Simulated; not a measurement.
The gradient vanishes at this geometry of H5N, reached from a start meant as NH5, here in pieces H4N + H (point group C2v).

```xyz
6

N      0.4163     0.0000     0.1900
H      0.5848     0.0000     1.2090
H      1.2969     0.0000    -0.3496
H     -0.3316     0.7187    -0.1516
H     -1.6347     0.0000    -0.7463
H     -0.3316    -0.7187    -0.1516
```
Charge 0, spin multiplicity 1.

Q: A frequency calculation with PBE/def2-TZVP, restricted as run follows. What does it show?

A: First-order saddle, 1316i cm⁻¹. Vibrational wavenumbers (cm⁻¹): 1316i, 178, 868, 1032, 1229, 1455, 1466, 1571, 2243, 2736, 3230, 3364. The lowest imaginary mode moves mainly H4, H6, H5. Stepping along it and relaxing lowers the energy by 60.8 kcal/mol: it ends as a complex of H3N + H2 (closest contact N1···H6 2.6 Å), SMILES N.[H][H], and the point group is then C3v (minimum of the loosely bound pieces).  At the end point: Distances between the pieces and their soft modes are only loosely converged.
